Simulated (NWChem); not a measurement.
System: AlNH$_{6}$; SMILES of its parts N.[AlH3]

Input file for NWChem:

```
start job
memory heap 200 mb stack 900 mb global 1100 mb
geometry units angstroms
  Al     0.000000     0.000000    -0.806235
  H      1.121967     1.121967    -1.063482
  H      0.410669    -1.532636    -1.063482
  H     -1.532636     0.410669    -1.063482
  N      0.000000     0.000000     1.267892
  H     -0.671617    -0.671617     1.643114
  H     -0.245829     0.917446     1.643114
  H      0.917446    -0.245829     1.643114
end
basis spherical
  * library def2-svp
end
dft
  xc xcamb88 1.00 lyp 0.81 vwn_5 0.19 hfexch 1.00
  cam 0.33 cam_alpha 0.19 cam_beta 0.46
  iterations 150
end
driver
  maxiter 120
end
task dft optimize
task dft freq
```

The level has its own optimisation; frequencies are unscaled.

### Question
Give the results of this calculation. (CAM-B3LYP/def2-SVP.) Quantities: r Al–H (Å); r Al–N (Å); r H–N (Å); highest harmonic frequency (cm⁻¹); lowest (cm⁻¹); zero-point energy (kcal/mol).

### Answer
```yaml
r Al–H (Å): 1.599
r Al–N (Å): 2.071
r H–N (Å): 1.022
highest harmonic frequency (cm⁻¹): 3599
lowest (cm⁻¹): 194
zero-point energy (kcal/mol): 37.3
```
